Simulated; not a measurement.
Abridged output of a molecular run:

```
Functional definition: HF
1171 factors; integrals over basis functions are off by at most 1.5e-3 eV
mean field evaluation 1: about -5935.9917 eV, gradient 3.4e1 eV
mean field evaluation 2: about -5936.1218 eV, gradient 3.4e1 eV
mean field evaluation 4: about -5939.2621 eV, gradient 4.8e0 eV
mean field evaluation 8: about -5939.3214 eV, gradient 1.1e-4 eV
mean field -5939.32143578 eV, -218.2660369483 hartree, gradient 6.4e-7 eV, S^2 0.000000; 0 other end points of the search recorded, 0 dependent functions left out
5 core orbitals not correlated: weight in the atoms' cores, before any rotation towards them, 1.000 or more for the frozen orbitals, at most 0.000 for the correlated occupied ones
reference -5939.32143578 eV, -218.2660369483 hartree; 15, 15 occupied and 95, 95 virtual orbitals, 1171 factors
second order -19.15732355 eV of doubles, -0.00000000 eV of singles
cycle   1  -20.14266561 eV  change   -9.9e-1 eV  update   1.0e-1
cycle   2  -20.67756037 eV  change   -5.3e-1 eV  update   2.9e-2
cycle   3  -20.80909680 eV  change   -1.3e-1 eV  update   1.7e-2
cycle   4  -20.80481103 eV  change    4.3e-3 eV  update   5.1e-3
cycle   5  -20.80500796 eV  change   -2.0e-4 eV  update   2.1e-3
cycle   6  -20.80474743 eV  change    2.6e-4 eV  update   6.1e-4
cycle   7  -20.80438641 eV  change    3.6e-4 eV  update   1.7e-4
cycle   8  -20.80435086 eV  change    3.6e-5 eV  update   5.1e-5
cycle   9  -20.80434970 eV  change    1.2e-6 eV  update   1.3e-5
perturbative correction -0.58255040 eV, -0.0214083323 hartree
Total energy: -5960.70833588 eV, -219.0519910303 hartree
```

Its atoms:

Cartesian coordinates in Å:
```
B 2.1633 0.5802 0.1288
O 1.0590 -0.0790 0.4965
C -0.1936 0.0904 -0.1718
C -0.5973 -1.2395 -0.7684
C -1.1998 0.6106 0.8304
H 2.1315 1.3511 -0.7960
H 3.1604 0.3657 0.7556
H -0.0552 0.8274 -0.9728
H -1.5552 -1.1491 -1.2851
H 0.1495 -1.5861 -1.4851
H -0.6970 -1.9923 0.0170
H -1.3153 -0.0980 1.6538
H -2.1728 0.7501 0.3544
H -0.8774 1.5685 1.2428
```

Task: Which basis set was used?
A. def2-SVPD
B. cc-pV(T+d)Z
C. def2-SVP
D. cc-pV(Q+d)Z

Result: C. It gives 115 functions.

Task: Write the keys of the input that set method, charge and spin (a neutral closed shell needs none for the last two).

Result: 
```yaml
correlation: {method: ccsd_t}
```

Wall time of a run on this molecule (14 atoms): CCSD(T)/def2-SVP single point, 7 s. It ran on 4 threads (processor not recorded). The program was a development build.
